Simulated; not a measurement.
Program: an electronic-structure code. Geometries: PBE0-D4/def2-TZVP. ΔE: electronic, gas phase. CCSD(T)/CBS is the MP2 limit (def2-TZVPP, def2-QZVPP) plus CCSD(T) − MP2 in def2-TZVPP, frozen cores. This one scheme is used for every species. Functionals use def2-TZVPP. B3LYP here is the variant with VWN-RPA as its local correlation; programs differ in this. One conformer a species, not always the lowest.

Consider the formal exchange of groups at the Si–C bond: `O[SiH](O)/C=C\[SiH2]F` + `CBF` → `CB(F)[SiH2]F` + `C=C[SiH](O)O`.

(1) Is it downhill or uphill in electronic energy at CCSD(T)/CBS, and by how much? (An estimate is asked.)

(2) What do these levels give: r2SCAN-D4, B3LYP-D4, ωB97X-V, ωB97M-V, B2PLYP, PBE, PBE0, B3LYP, MP2/def2-TZVPP, HF/def2-QZVPP, MP2/def2-QZVPP, HF/CBS(def2)? (Estimate.)

Largest T1 diagnostic among the species: 0.013.

Results:

(1) The program gave: Uphill: ΔE = +0.38 eV.

(2) The calculation gave: r2SCAN-D4 0.36, B3LYP-D4 0.37, ωB97X-V 0.35, ωB97M-V 0.43, B2PLYP 0.36, PBE 0.25, PBE0 0.29, B3LYP 0.29, MP2/def2-TZVPP 0.46, HF/def2-QZVPP 0.33, MP2/def2-QZVPP 0.46, HF/CBS(def2) 0.33 eV.

The D4 term adds +0.08 eV with B3LYP and +0.04 eV with PBE0; it sums over pairs of atoms, weighted by their polarisabilities, and B3LYP, whose exchange is more repulsive, gets the larger term. In def2-TZVPP, CCSD(T) changes the Hartree–Fock value by +0.06 eV (the triples alone add +0.02 eV) and MP2 changes it by +0.13 eV.

Wall times of runs on species here (7 to 14 atoms): PBE0-D4/def2-TZVPP single point (4 runs), 1.7 to 2.5 s each on 2 to 4 threads, plus one NVIDIA H100 GPU for one of the runs; PBE0-D4/def2-TZVP vibrational analysis (2 runs), 48 s to 2.1 min each on 2 to 4 threads. They ran on various AMD EPYC, Arm Neoverse and Intel Xeon processors. The hosts and some GPUs were shared, and the program was a development build.
